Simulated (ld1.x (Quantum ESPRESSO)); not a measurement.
beryllium: what ld1.x (Quantum ESPRESSO) 7.5 does with a changed input

Command:

```bash
ld1.x < Be.in > Be.out
```

Input:

```
&input
   title='Be', zed=4., rel=0, dft='PBE', iswitch=3,
   config='[He] 2s0.5 2p0 3d-2',
   nld=3, rlderiv=5.10, eminld=-3.0, emaxld=5.0, deld=0.02
 /
 &inputp
   pseudotype=3, lpaw=.true., tm=.true., lloc=-1, rcloc=2.25,
   nlcc=.true., new_core_ps=.true.,
   which_augfun='PSQ', rmatch_augfun_nc=.true.,
   file_pseudopw='Be.UPF', file_wfcaegen='ae.wfc', file_wfcncgen='nc.wfc', file_beta='beta', file_chi='chi', file_wfcusgen='us.wfc'
 /
6
2S  1  0   0.50   0.00  1.80  1.60  0.0
2S  1  0   0.00  -0.65  1.60  1.80  0.0
2P  2  1   0.00   0.00  4.00  4.70  0.0
2P  2  1   0.00  -0.65  4.00  4.70  0.0
3D  3  2  -2.00   0.40  3.30  4.10  0.0
3D  3  2  -2.00   1.10  3.30  4.10  0.0
 &test
   configts(1)='2s0.5 2p0'
 /
```

Output:

```
Program LD1 v.7.5

 %%%%%%%%%%%%%%%%%%%%%%%%%%%%%%%%%%%%%%%%%%%%%%%%%%%%%%%%%%%%%%%%%%%%%%%%%%%%%%
     Error in routine read_psconfig (1):
     rcut or rcutus is wrong
 %%%%%%%%%%%%%%%%%%%%%%%%%%%%%%%%%%%%%%%%%%%%%%%%%%%%%%%%%%%%%%%%%%%%%%%%%%%%%%

     stopping ...
```

Task: This input was made by a single change from one that runs to its end. What was changed?

Result: The change: rcut and rcutus of 2S swapped. The program refuses the input: "read_psconfig: rcut or rcutus is wrong".
